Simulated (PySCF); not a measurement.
A PySCF script (with the pyscf-properties extension) for the NMR shieldings of `C=[C](C#CC)[GaH][O][SiH3]`, C5H9GaOSi, on a GFN2-xTB geometry:

```python
import basis_set_exchange as bse
import numpy as np
from pyscf import gto, dft
from pyscf.prop import nmr

atoms = """
C    -0.126378    0.796135    1.850560
C    -0.444643    0.261091    0.671135
C    -1.750307    0.070683    0.190260
C    -2.839027   -0.129039   -0.291139
C    -4.165328   -0.344258   -0.820583
Ga    1.050571   -0.349605   -0.573094
O     2.714302   -0.196628   -0.054822
Si    4.241509   -0.028330    0.488379
H    -0.869495    1.140510    2.557120
H     0.912678    0.903064    2.139413
H    -4.504730    0.550748   -1.342692
H    -4.157890   -1.179287   -1.520944
H    -4.861874   -0.565204   -0.011566
H     0.864192   -0.974365   -2.008368
H     4.261930   -0.506127    1.875066
H     4.563971    1.399725    0.409791
H     5.103522   -0.837084   -0.375148
"""
names = dict.fromkeys(["C", "Ga", "O", "Si", "H"], "pcSseg-1")
basis = {el: gto.basis.parse(bse.get_basis(n, elements=[el], fmt="nwchem")) for el, n in names.items()}
mol = gto.M(atom=atoms, basis=basis, charge=0, verbose=0)
mf = dft.RKS(mol, xc="PBE0")
mf.grids.level = 2
mf.grids.alignment = dft.numint.BLKSIZE   # the property module wants whole blocks of grid points
mf.conv_tol = 1e-9
mf.kernel()

calc = nmr.RKS(mf)   # GIAO
C = mf.mo_coeff
Co = C[:, mf.mo_occ > 0]
resp = mf.gen_response(singlet=True, hermi=2)
def vind(x):   # induced exchange potential for any number of trial vectors
    d = np.einsum("pi,xij,qj->xpq", C, 2 * x.reshape(-1, C.shape[1], Co.shape[1]), Co, optimize=True)
    return np.einsum("xpq,pi,qj->xij", resp(d - d.transpose(0, 2, 1)), C, Co, optimize=True).ravel()
mo1, _ = nmr.rhf.solve_mo1(calc, with_cphf=vind)
sigma = calc.kernel(mo1)
for i, s in enumerate(sigma):   # ppm
    print("%2d %-2s %9.2f" % (i, mol.atom_pure_symbol(i), np.trace(s) / 3))
```

Question: What does it print?

Answer: 
```
 0 C      42.64
 1 C      43.10
 2 C      99.95
 3 C      82.71
 4 C     180.58
 5 Ga   1423.70
 6 O     268.41
 7 Si    387.92
 8 H      25.10
 9 H      25.54
10 H      29.41
11 H      29.42
12 H      29.43
13 H      25.75
14 H      26.30
15 H      26.32
16 H      26.26
```

These numbers come from an equivalent density-fitted implementation of the same equations, which agrees with the script to about 0.01 ppm for H and up to a few tenths of a ppm for heavy atoms, so last digits may differ.

Relativistic effects, spin–orbit coupling among them, are left out; they matter for Ga and for the light atoms bonded to it.

Size and cost of the density-fitted run: 212 basis functions, 81 s wall time on 1 thread of an Arm Neoverse N1, shared host; peak memory 0.96 GiB.
